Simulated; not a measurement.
Reactions of C₂H₁₀N₂Si (`C[Si](C)(N)N`).

Gas-phase electronic energies from the program, PBE0-D4/def2-TZVP geometries. CBS: MP2 limit from def2 TZ/QZ plus the TZ coupled-cluster correction, frozen cores. This one scheme is used for every species, atoms too. No spin–orbit coupling; open shells (•) take unrestricted orbitals. Spin–orbit coupling would lower the free atoms: a little for C, Si. Elements past krypton have def2 core potentials. For Sn outer-core shells are correlated without core-valence functions, so the limit isn't a true one: a few kJ/mol of doubt a bond, and 10 to 20 or more in all where bonds break to atoms. Each species was taken in one conformer, which may not be the lowest.

Q: Order these by ΔE at CCSD(T)/CBS, lowest first. (An estimate is asked.)
A. `C[Si](C)(N)N` + `[OH][Sn][SH]` → `C[S][Sn][OH]` + `C[SiH](N)N`
B. `C[Si](C)(N)N` + `C1N[SiH2]1` → `CN1C[SiH2]1` + `C[SiH](N)N`
C. `C[Si](C)(N)N` → `[CH3]`• + `C[Si](N)N`•
D. `C[Si](C)(N)N` → CH₃NH₂ + `C[Si]N`
E. `C[Si](C)(N)N` → 2 C• + 10 H• + 2 N• + Si•
F. `C[Si](C)(N)N` + `C#CS` → `C#CSC` + `C[SiH](N)N`
G. `C[Si](C)(N)N` + SiH₄ → `C[Si](N)(N)[SiH3]` + CH₄
H. `C[Si](C)(N)N` + NH₃ → `C[Si](N)(N)N` + CH₄

A: H (-16.8 kcal/mol), G (+1.5 kcal/mol), F (+10.5 kcal/mol), A (+14.7 kcal/mol), B (+17.5 kcal/mol), D (+74.6 kcal/mol), C (+97.5 kcal/mol), E (+1329.6 kcal/mol).

Largest T1 diagnostic: 0.017, for `[OH][Sn][SH]`.

Wall-clock times of runs on species here (4 to 15 atoms): PBE0-D4/def2-TZVP relaxation (17 runs), 0.85 to 44 s each on 2 to 4 threads, plus one NVIDIA H100 GPU for one of the runs; PBE0-D4/def2-TZVP vibrational analysis (16 runs), 1.7 s to 2.9 min each on 2 to 4 threads. They ran on various AMD EPYC, Arm Neoverse and Intel Xeon processors (where recorded). Some hosts and some GPUs were shared with other jobs. The program was a development build.
